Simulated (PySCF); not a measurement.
Electrostatic solvation of a mixed set.

Level: PBE0/pcSseg-1 in PySCF, non-relativistic, each on one gas-phase PBE0-D3(BJ)/def2-SVP geometry that isn't relaxed in the solvent. The solvent is an IEF-PCM continuum (cavity from Bondi-type radii × 1.2). The model holds no explicit solvent molecules, cavitation or dispersion. Spin–orbit coupling is left out although an atom past zinc is present.

Question: Order them by E(solvent) − E(gas) in water (ε = 78.36), most negative first (kJ/mol).
A. `[CH3:1][O:2][C:3](=[O:4])[CH2:5][C:6]#[C:7][C@H:8]([CH3:9])[F:10]` with C1–O2–C3–O4 0°, O2–C3–C5–C6 -38°
B. `[CH3:1][CH:2]([CH3:3])[CH2:4][N:5]([CH3:6])[GeH3:7]` with C1–C2–C4–N5 60°, C2–C4–N5–C6 -165°
C. `[CH3:1][CH2:2][CH2:3][GeH2:4][N:5]([CH3:6])[CH3:7]` with C1–C2–C3–Ge4 -178°, C2–C3–Ge4–N5 55°, C3–Ge4–N5–C6 56°
D. sulfur dicyanide, `N#CSC#N`
E. `[CH3:1]/[N:2]=[CH:3]\[c:4]1[cH:5][cH:6][n:7][cH:8][c:9]1[CH3:10]` with N2–C3–C4–C5 -55°
F. `Nc1cccc(F)c1`
G. `[CH3:1][CH2:2][CH2:3][CH2:4][CH2:5][NH:6][GeH3:7]` with C1–C2–C3–C4 180°, C2–C3–C4–C5 180°, C3–C4–C5–N6 -179°, C4–C5–N6–Ge7 162°

Answer: A (-36.2), E (-31.7), F (-29.8), D (-26.1), G (-10.4), C (-7.4), B (-5.9).

| SMILES | charge | ΔE (kJ/mol) | polarisation term (kJ/mol) | HOMO shift (eV) | dipole gas (D) | dipole solvent (D) | atoms |
| --- | --- | --- | --- | --- | --- | --- | --- |
| COC(=O)CC#C[C@H](C)F | 0 | -36.2 | -40.7 | -0.09 | 1.16 | 1.36 | 19 |
| C/N=C\c1ccncc1C | 0 | -31.7 | -37.0 | -0.09 | 0.78 | 1.13 | 20 |
| Nc1cccc(F)c1 | 0 | -29.8 | -34.2 | +0.02 | 2.88 | 3.77 | 14 |
| N#CSC#N | 0 | -26.1 | -32.8 | +0.32 | 2.91 | 3.87 | 5 |
| CCCCC[NH][GeH3] | 0 | -10.4 | -11.4 | +0.01 | 0.85 | 1.13 | 22 |
| CC[CH2][GeH2][N](C)C | 0 | -7.4 | -8.1 | 0.00 | 0.43 | 0.62 | 22 |
| CC(C)C[N](C)[GeH3] | 0 | -5.9 | -6.5 | +0.04 | 0.47 | 0.70 | 22 |

Over the 7 neutral species the correlation coefficient of ΔE with the squared gas-phase dipole is -0.44. The polarisation term is half the interaction of the solute with the induced surface charges.

Time and hardware: 14 timed runs behind this (PBE0/pcSseg-1 NMR shielding; inputs of 5 to 22 atoms) took 6.5 s to 1.7 min of wall time each (median 50 s), on one thread of various Arm Neoverse and Intel Xeon processors (where recorded). Some hosts were shared, so the times are rough.
